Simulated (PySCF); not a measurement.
C7H10Cl (doublet state).
Structure used (GFN2-xTB), in Å, numbered top down from 1:
```
atom  x, y, z in Å
C1    -1.0796   -1.2524   -1.1192
C2    -0.8656   -0.2445   -0.0535
C3    -1.6879    1.0280   -0.2918
C4    -1.1396   -0.8166    1.3429
C5     0.5596    0.0757   -0.1706
C6     1.7332    0.2602   -0.3575
C7     3.1331    0.5626   -0.4861
Cl8    3.6288    1.7979    0.7395
H9    -1.2518   -0.9364   -2.1298
H10   -0.8522   -2.2846   -0.9356
H11   -1.4347    1.7839    0.4479
H12   -2.7486    0.8003   -0.2153
H13   -1.4859    1.4309   -1.2814
H14   -0.5503   -1.7156    1.5082
H15   -0.8797   -0.0870    2.1064
H16   -2.1941   -1.0661    1.4375
H17    3.7480   -0.3197   -0.3021
H18    3.3587    0.9897   -1.4644
```

The hyperfine couplings belong to this conformer and change with its torsions.

As a line formula: `[CH2]C(C)(C)C#CCCl` [radical].

Method: UKS B3LYP, pcH-1 on C Cl H, non-relativistic, mean-field spin-orbit, GIAO in PySCF 2.14.0. One conformer (not necessarily the lowest) at the GFN2-xTB geometry, without solvent, vibrations or thermal averaging. Couplings are sensitive to structure, and on GFN2-xTB geometries they can be far from those on DFT ones. Stability of the SCF solution: not tested.

(1) Break the g tensor into its mass correction, gauge correction and orbital-Zeeman/spin–orbit terms.

(2) At 34.032 GHz, how far is the centre of the isotropic spectrum from where a free electron (g = 2.002319) resonates?

(3) Average each term over the three axes. Which is largest in size?

(4) What are the electron Larmor frequencies g μB B/h along the three axes at 340 mT?

(5) In a frozen sample, at which fields do the three g values resonate at 9.5, 34, 94 and 263 GHz (hyperfine left aside), and which band first spreads them over more than twice a line width of 0.3 mT?

## Answers

(1) 
| Δg (ppm) | 1 | 2 | 3 |
| --- | --- | --- | --- |
| relativistic mass correction | -149 | -149 | -149 |
| gauge correction | 12 | 11 | 36 |
| orbital Zeeman/spin–orbit | 0 | 317 | 475 |
| total | -136 | 180 | 362 |

So g = 2.00218, 2.00250, 2.00268 and g_iso = 2.00245; the tensor is rhombic: the two nearest values differ by 37 % of g3 − g1. Axes: g3 points within 7° of the C1–C2 bond.

(2) B = hν/(g μB) with μB/h = 13.99624 MHz/mT gives 1214.35 mT for the free electron and 1214.26 mT at g_iso, 0.08 mT lower.

(3) The orbital-Zeeman/spin–orbit term 264, the mass correction -149 and the gauge correction 20 ppm, for a total of 135 ppm. The orbital-Zeeman/spin–orbit term is the largest in size. The mass correction is the same along every axis, so the anisotropy comes from the other two: their spans along these axes are 25 (gauge) and 474 ppm (orbital Zeeman/spin–orbit).

(4) 9.5278, 9.5293, 9.5302 GHz for g1, g2 and g3, a range of 2.4 MHz.

(5) 
```tsv
band	GHz	B(g3) mT	B(g2) mT	B(g1) mT	spread mT
X	9.5	338.92	338.95	339.01	0.08
Q	34.0	1212.99	1213.10	1213.29	0.30
W	94.0	3353.55	3353.85	3354.38	0.83
J	263.0	9382.80	9383.65	9385.13	2.33
```

The spread grows in proportion to the frequency. W band is the first where it exceeds 0.6 mT.

The largest Mulliken spin populations are on C1 (+1.06), C6 (+0.09) and C2 (-0.06). C1 is the only atom above +0.15. The angles at C1 add up to 358.6°, so it is planar; its axial dipolar tensor and the negative couplings of its protons fit spin in a p orbital normal to that plane.

The HOMO–LUMO gaps are 5.59 eV among the α and 5.35 eV among the β orbitals.

Cost: the PySCF run behind this (18 atoms in its input) took 1.7 min of wall time on one thread of Intel Xeon Platinum 8488C, with a peak memory of 0.99 GiB. The host was shared with other jobs, which can slow a run.
